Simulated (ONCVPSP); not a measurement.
## Cutoff test, gadolinium, ONCV

```
Element                 : Gd (Z = 64)
Generator               : ONCVPSP 4.0.1
Type                    : optimised norm-conserving Vanderbilt (ONCV)
Functional              : PBE
Relativity              : scalar-relativistic
Frozen core             : [Kr] 4d10
Valence charge          : 18
Reference configuration : 4f7 5s2 5p6 5d1 6s2
Partial waves           : 5s+6s: rc 2.35 bohr, ncon 3, nbas 8, qcut 5.4 1/bohr, 3 projectors, debl 1.3 Ha; 5p: rc 2.15 bohr, ncon 5, nbas 9, qcut 7.2 1/bohr, 2 projectors, debl 2.8 Ha; 5d: rc 3.65 bohr, ncon 4, nbas 8, qcut 4 1/bohr, 3 projectors, debl 2.9 Ha; 4f: rc 1.05 bohr, ncon 4, nbas 8, qcut 14.6 1/bohr, 1 projector
Local potential         : polynomial inside 1.00 bohr (lpopt 5, dvloc0 0 Ha)
Core correction         : none
```

Problem. For each optimised wave give the share of its norm inside rc, the residual kinetic energy above qcut (Ha) and the cutoffs (Ha) for errors of 10, 1, 0.1 and 0.01 mHa per electron.

Solution.

```json
{"wave": "5s", "norm inside rc": "0.975", "residual KE": "4.1e-07", "10 mHa": "3.4", "1 mHa": "8.5", "0.1 mHa": "10.8", "0.01 mHa": "12.5"}
{"wave": "6s", "norm inside rc": "0.088", "residual KE": "5.8e-07", "10 mHa": "2.6", "1 mHa": "8.0", "0.1 mHa": "10.7", "0.01 mHa": "12.7"}
{"wave": "s projector 3", "norm inside rc": "0.217", "residual KE": "1.3e-05", "10 mHa": "7.1", "1 mHa": "10.7", "0.1 mHa": "13.1", "0.01 mHa": "14.9"}
{"wave": "5p", "norm inside rc": "0.863", "residual KE": "9.3e-07", "10 mHa": "11.6", "1 mHa": "16.8", "0.1 mHa": "20.5", "0.01 mHa": "23.1"}
{"wave": "p projector 2", "norm inside rc": "0.157", "residual KE": "2.9e-06", "10 mHa": "12.3", "1 mHa": "18.1", "0.1 mHa": "21.7", "0.01 mHa": "24.4"}
{"wave": "5d", "norm inside rc": "0.774", "residual KE": "2.3e-06", "10 mHa": "4.4", "1 mHa": "5.6", "0.1 mHa": "6.6", "0.01 mHa": "7.4"}
{"wave": "d projector 2", "norm inside rc": "0.220", "residual KE": "1.1e-03", "10 mHa": "6.4", "1 mHa": "8.4", "0.1 mHa": "20.9", "0.01 mHa": "24.4"}
{"wave": "d projector 3", "norm inside rc": "0.168", "residual KE": "1.2e-01", "10 mHa": "10.1", "1 mHa": "26.0", "0.1 mHa": "30.4", "0.01 mHa": "39.4"}
{"wave": "4f", "norm inside rc": "0.736", "residual KE": "3.2e-04", "10 mHa": "89.0", "1 mHa": "100.3", "0.1 mHa": "178.4", "0.01 mHa": "291.3"}
```

The occupied waves need 100 Ha and 178 Ha for 1 and 0.1 mHa. Note: ghosts flagged at negative energy: s at -75.9 eV; GHOST(+) flagged for d at 18.2 eV, p at 94.3 eV. A true bound ghost makes a file unfit for plane-wave use. 1 of 4 tests not solved or not reliable.

The ONCVPSP run behind this needed 9.6 s (wall time) on one thread (processor not recorded).
